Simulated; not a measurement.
Fractional charge and spin in the 6p shell of francium: the spin-up occupation runs from 2 to 3 and the spin-down occupation from 2 to 3; the fullest corner is Fr+, [Hg] 6p(up 3, down 3). All-electron calculation, scalar-relativistic Kohn-Sham, PBE, spin-polarised, spherical densities, point nucleus. Program: a radial shooting solver on a logarithmic mesh with Libxc functionals. Energy (eV) above the fullest corner. The planes named below are the two flat planes that join the four corners, with an edge along up + down = one added electron.

\begin{tabular}{lrrr}
down \ up & 2 & 2.5 & 3 \\ \hline
2 & 53.801 & 36.625 & 21.865 \\
2.5 & 36.625 & 22.046 & 9.806 \\
3 & 21.865 & 9.806 & 0.000 \\
\end{tabular}

Corners above the fullest one (they belong to Fr2+ and the next ion): (up 3, down 2) 21.865 eV, (up 2, down 3) 21.865 eV, (up 2, down 2) 53.801 eV. With half an added electron in each spin the energy lies 0.182 eV from the planes, and with half an added electron in spin up alone -1.208 eV. The planes are only a guide here: the flat-plane condition holds for ground states with one frontier orbital, while this shell is degenerate and averaged over m.

Time and hardware: 6 timed runs behind this needed 0.42 to 0.44 s of wall time each (median 0.43 s), on one thread (processor not recorded).
